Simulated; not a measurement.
Reaction (ligand exchange at a B–C bond): `BC(F)C[SiH3]` + `C[Si](O)(O)O` → `BO[Si](C)(O)O` + `FCC[SiH3]`

Isolated molecules relaxed with PBE0-D4/def2-TZVP; ΔE leaves out vibrations. CCSD(T)/CBS adds triple-zeta CCSD(T) − MP2 to the extrapolated MP2 energy (def2 sets, frozen cores). DFT in def2-TZVPP. B3LYP here is the variant with VWN-RPA as its local correlation; programs differ in this. Each species was taken in one conformer, which may not be the lowest.

```json
{"level": "B3LYP-D4", "ΔE (kJ/mol)": "-145.0"}
{"level": "ωB97X-V", "ΔE (kJ/mol)": "-140.4"}
{"level": "B3LYP", "ΔE (kJ/mol)": "-145.8"}
{"level": "MP2/def2-TZVPP", "ΔE (kJ/mol)": "-140.7"}
```

**Question.** What does CCSD(T)/CBS give? (An estimate is asked.)

**Answer.** The program gave: -139.6 kJ/mol. The listed levels differ from it by -5.4, -0.8, -6.2, -1.1 kJ/mol.

Largest T1 diagnostic among the species: 0.012.

From PBE to PBE0 (25 % exact exchange), in def2-TZVPP and without D4, ΔE moves by −3.4 kJ/mol. In def2-TZVPP, CCSD(T) changes the Hartree–Fock value by +18.7 kJ/mol (the triples alone add +2.1 kJ/mol) and MP2 changes it by +19.9 kJ/mol.

CCSD(T)/CBS has its own doubt, a few kJ/mol and more with outer-core shells, so smaller differences from it don't rank the levels.

Wall-clock times of runs on species here: CCSD(T)/def2-TZVPP single point (4 runs), 7 s to 9.1 min each. They ran on 2 to 4 threads of AMD EPYC 7R13 or Arm Neoverse V1 (where recorded), plus one NVIDIA H100 GPU for one of the runs. Some shared hosts and GPUs; development build.
